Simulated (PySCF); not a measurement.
This PySCF input asks for the NMR shieldings of `FC[C@H](Br)[SiH2][SiH3]`, C₂H₈BrFSi₂; the geometry comes from GFN2-xTB.

```python
import basis_set_exchange as bse
import numpy as np
from pyscf import gto, dft
from pyscf.prop import nmr

atoms = """
F    -0.956219    1.105341   -1.270815
C    -1.755410    0.416735   -0.386791
C    -1.018486   -0.810174    0.101095
Br   -2.201308   -1.711435    1.372709
Si    0.661111   -0.399286    0.958090
Si    2.113663    0.571517   -0.559000
H    -1.978663    1.100888    0.438747
H    -2.681355    0.171304   -0.919751
H    -0.891504   -1.514882   -0.721983
H     0.250291    0.423102    2.105829
H     1.059760   -1.696781    1.518843
H     1.972183    0.009051   -1.903409
H     1.939943    2.019899   -0.645447
H     3.485318    0.314247   -0.110283
"""
names = dict.fromkeys(["F", "C", "Br", "Si", "H"], "pcSseg-1")
basis = {el: gto.basis.parse(bse.get_basis(n, elements=[el], fmt="nwchem")) for el, n in names.items()}
mol = gto.M(atom=atoms, basis=basis, charge=0, verbose=0)
mf = dft.RKS(mol, xc="PBE0")
mf.grids.level = 2
mf.grids.alignment = dft.numint.BLKSIZE   # the property module wants whole blocks of grid points
mf.conv_tol = 1e-9
mf.kernel()

calc = nmr.RKS(mf)   # GIAO
C = mf.mo_coeff
Co = C[:, mf.mo_occ > 0]
resp = mf.gen_response(singlet=True, hermi=2)
def vind(x):   # induced exchange potential for any number of trial vectors
    d = np.einsum("pi,xij,qj->xpq", C, 2 * x.reshape(-1, C.shape[1], Co.shape[1]), Co, optimize=True)
    return np.einsum("xpq,pi,qj->xij", resp(d - d.transpose(0, 2, 1)), C, Co, optimize=True).ravel()
mo1, _ = nmr.rhf.solve_mo1(calc, with_cphf=vind)
sigma = calc.kernel(mo1)
for i, s in enumerate(sigma):   # ppm
    print("%2d %-2s %9.2f" % (i, mol.atom_pure_symbol(i), np.trace(s) / 3))
```

Task: What does it print?

Result: 
```
 0 F     389.22
 1 C      98.20
 2 C     145.06
 3 Br   2261.30
 4 Si    404.35
 5 Si    466.86
 6 H      27.21
 7 H      26.56
 8 H      28.27
 9 H      27.72
10 H      27.51
11 H      28.26
12 H      28.22
13 H      28.34
```

These numbers come from an equivalent density-fitted implementation of the same equations, which agrees with the script to about 0.01 ppm for H and up to a few tenths of a ppm for heavy atoms, so last digits may differ.

Relativistic effects, spin–orbit coupling among them, are left out; they matter for Br and for the light atoms bonded to it.

Size and cost of the density-fitted run: 180 basis functions, 23 s wall time on 1 thread of an Arm Neoverse V2, shared host; peak memory 0.76 GiB.
